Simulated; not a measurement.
Consider the substitution at a C–Si bond: `BN([SiH2]C)[Si](C)(C)C` + `[OH][Ga]([F])[F]` → `C[O][Ga]([F])[F]` + `BN([SiH2]C)[SiH](C)C`.

Program: an electronic-structure code. Geometries: PBE0-D4/def2-TZVP. ΔE: electronic, gas phase. CCSD(T)/CBS adds triple-zeta CCSD(T) − MP2 to the extrapolated MP2 energy (def2 sets, frozen cores). Functionals use def2-TZVPP. B3LYP here is the variant with VWN-RPA as its local correlation; programs differ in this. HSE06 is defined as in plane-wave codes. For Ga outer-core shells are correlated without core-valence functions, which leaves a few kJ/mol of doubt a bond. Scalar relativity is left out up to krypton. One conformer a species, not always the lowest.

| level | ΔE (kJ/mol) | difference from CCSD(T)/CBS |
| --- | --- | --- |
| LDA (SPW92) | 108.3 | -1.1 |
| PBE-D4 | 105.8 | -3.6 |
| BLYP-D4 | 99.3 | -10.1 |
| r2SCAN-D4 | 108.7 | -0.7 |
| PBE0-D4 | 108.0 | -1.4 |
| B3LYP-D4 | 101.2 | -8.2 |
| r2SCANh-D4 | 109.3 | -0.1 |
| r2SCAN0-D4 | 110.0 | 0.6 |
| HSE06-D4 | 107.7 | -1.7 |
| BHLYP-D4 | 100.8 | -8.6 |
| CAM-B3LYP-D4 | 100.7 | -8.7 |
| ωB97X-V | 102.3 | -7.1 |
| ωB97M-V | 109.3 | -0.1 |
| PBE-QIDH | 109.0 | -0.4 |
| PBE | 100.6 | -8.8 |
| revPBE | 96.4 | -13.0 |
| BLYP | 89.2 | -20.2 |
| r2SCAN | 106.8 | -2.6 |
| PBE0 | 103.2 | -6.2 |
| B3LYP | 93.2 | -16.2 |
| r2SCANh | 107.3 | -2.1 |
| r2SCAN0 | 107.9 | -1.5 |
| HSE06 | 103.1 | -6.3 |
| BHLYP | 94.6 | -14.8 |
| CAM-B3LYP | 95.7 | -13.7 |
| LC-ωPBE | 104.8 | -4.6 |
| RPA@PBE/def2-TZVPP | 97.2 | -12.2 |
| HF/def2-SVP | 72.5 | -36.9 |
| MP2/def2-SVP | 97.4 | -12.0 |
| CCSD(T)/def2-SVP | 88.0 | -21.4 |
| HF/def2-TZVPP | 84.7 | -24.7 |
| MP2/def2-TZVPP | 114.7 | 5.3 |
| SCS-MP2/def2-TZVPP | 104.5 | -4.9 |
| CCSD/def2-TZVPP | 104.5 | -4.9 |
| CCSD(T)/def2-TZVPP | 106.7 | -2.7 |
| HF/def2-QZVPP | 84.4 | -25.0 |
| SCS-MP2/def2-QZVPP | 106.1 | -3.3 |
| HF/CBS(def2) | 84.3 | -25.1 |
| MP2/CBS(def2) | 117.4 | 8.0 |
| CCSD/CBS(def2) | 107.2 | -2.2 |
| CCSD(T)/CBS | 109.4 | 0 |

Largest T1 diagnostic among the species: 0.015.

In def2-TZVPP, CCSD(T) changes the Hartree–Fock value by +22.0 kJ/mol (the triples alone add +2.2 kJ/mol) and MP2 changes it by +30.0 kJ/mol. At CCSD(T), def2-SVP lies −21.4 kJ/mol from the extrapolated value and def2-TZVPP −2.7 kJ/mol. Leaving LDA and LC-ωPBE aside and taking each functional with its dispersion term where it has one, the values spread over 10.8 kJ/mol, from BLYP-D4 to r2SCAN0-D4. LDA lies +7.7 kJ/mol from PBE without D4.

CCSD(T)/CBS has its own doubt, a few kJ/mol and more with outer-core shells, so smaller differences from it don't rank the levels.

Wall-clock times of runs on species here (5 to 24 atoms): BLYP-D4/def2-TZVPP single point (4 runs), 0.9 to 11 s each on 4 to 5 threads, plus one NVIDIA H100 GPU for 2 of the runs; CCSD(T)/def2-SVP single point (4 runs), 1.8 to 17 s each on 4 to 5 threads, plus one NVIDIA H100 GPU for 2 of the runs; wB97X-V/def2-TZVPP single point (4 runs), 3.1 to 15 s each on 4 to 5 threads, plus one NVIDIA H100 GPU for 2 of the runs; PBE0-D4/def2-TZVP vibrational analysis (2 runs), 33 s to 5.2 min each on 4 threads. They ran on AMD EPYC 7R13 or Arm Neoverse V1 (where recorded). Some hosts and some GPUs were shared, and the program was a development build.
